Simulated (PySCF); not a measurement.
Mean polarisability (bohr³) of eight compounds of closed-shell metals: PBE beside M06-2X, computed with PySCF for isolated molecules in the bases named; differences from unrounded values. The eight are the first of their class met in an unordered collection, after screening for sound electronic states; none was chosen by its value. Each molecule has one DFT geometry for both levels.

| molecule | basis | M06-2X | PBE | difference |
|---|---|---|---|---|
| AlH5OP2, SMILES [OH][Al]([PH2])[PH2] | def2-TZVP | 85.8 | 89.4 | 3.6 |
| CAlCl2F3, SMILES F[C](F)(F)[Al]([Cl])[Cl] | def2-TZVP | 58.1 | 62.4 | 4.3 |
| Zn(Br)(OMe) (CH₃BrOZn), SMILES C[O][Zn][Br] | def2-TZVP | 56.8 | 63.2 | 6.4 |
| Ga(F)(OH)2(SH2) (FGaH4O2S), SMILES S.[OH][Ga]([OH])[F] (of its parts, which are bonded in the computed structure), neutral, multiplicity 1 | def2-TZVP | 51.0 | 56.1 | 5.0 |
| Ga(Br)2(OH) (Br₂GaHO), SMILES [OH][Ga]([Br])[Br] | def2-TZVP | 66.9 | 71.5 | 4.6 |
| Ga(Me)(NH2)2 (CH7GaN2), SMILES [CH3][Ga]([NH2])[NH2] | def2-TZVP | 53.7 | 57.8 | 4.1 |
| Ga(Me)(PH2)2 (CH7GaP2), SMILES [CH3][Ga]([PH2])[PH2] | def2-TZVP | 98.9 | 103.0 | 4.1 |
| Al(F)(Br)(OMe) (CH₃AlBrFO), SMILES C[O][Al]([F])[Br] | def2-TZVP | 54.4 | 58.7 | 4.4 |

PBE lies below M06-2X in 0 and above it in 8 of the eight; the mean signed difference is 4.6 and the largest 6.4 bohr³.
